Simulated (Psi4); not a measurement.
The Psi4 input:
```
memory 2 GB

molecule mol {
0 1
  Se    0.050868   -0.028317    0.416515
  F     0.572116    1.190155   -0.791078
  F    -0.764285   -1.083178   -0.782422
}

set basis cc-pvdz
set reference rks

energy('b3lyp')
print_variables()
```

What does this run give for the nuclear repulsion energy, dipole moment?


The nuclear repulsion energy comes out as 196.8823 Eh and the dipole moment is 2.48 D.
